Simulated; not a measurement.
Reaction (substitution at a C–Se bond): `C[Se]C(O)O` + `[OH][Ti]([OH])([F])[F]` → `C[O][Ti]([OH])([F])[F]` + `OC(O)[SeH]`

Computed with an electronic-structure code on PBE0-D4/def2-TZVP structures; ΔE is electronic, products minus reactants. CCSD(T)/CBS adds triple-zeta CCSD(T) − MP2 to the extrapolated MP2 energy (def2 sets, frozen cores). For Se, Ti outer-core shells are correlated without core-valence functions, which leaves a few kJ/mol of doubt a bond. Scalar relativity is left out up to krypton. Each species was taken in one conformer, which may not be the lowest.

| species | MP2/CBS(def2) energy (Eh) |
| --- | --- |
| `C[Se]C(O)O` | -2630.68722 |
| `[OH][Ti]([OH])([F])[F]` | -1200.25186 |
| `C[O][Ti]([OH])([F])[F]` | -1239.47911 |
| `OC(O)[SeH]` | -2591.43803 |

Q: Work out ΔE.

A: ΔE = (-1239.47911) + (-2591.43803) − (-2630.68722) − (-1200.25186) = 0.02194 Eh = +0.60 eV. CCSD(T)/CBS gives +0.53 eV.

Largest T1 diagnostic among the species: 0.023, so the coupled-cluster value is less sure than usual.

From PBE to PBE0 (25 % exact exchange), in def2-TZVPP and without D4, ΔE moves by +0.03 eV. The D4 term adds +0.03 eV with B3LYP and +0.02 eV with PBE0; it sums over pairs of atoms, weighted by their polarisabilities, and B3LYP, whose exchange is more repulsive, gets the larger term. In def2-TZVPP, CCSD(T) changes the Hartree–Fock value by +0.10 eV (the triples alone add −0.01 eV) and MP2 changes it by +0.17 eV.

B3LYP here is the variant with VWN-RPA as its local correlation; programs differ in this.

Wall-clock times of runs on species here (7 to 11 atoms): PBE0-D4/def2-TZVPP single point (4 runs), 1.9 to 4.2 s each on 2 to 4 threads, plus one NVIDIA H100 GPU for one of the runs; PBE0-D4/def2-TZVP vibrational analysis (3 runs), 31 s to 2.7 min each on 2 to 4 threads, plus one NVIDIA H100 GPU for one of the runs. They ran on various AMD EPYC, Arm Neoverse and Intel Xeon processors (where recorded). Some hosts and some GPUs were shared, and the program was a development build.
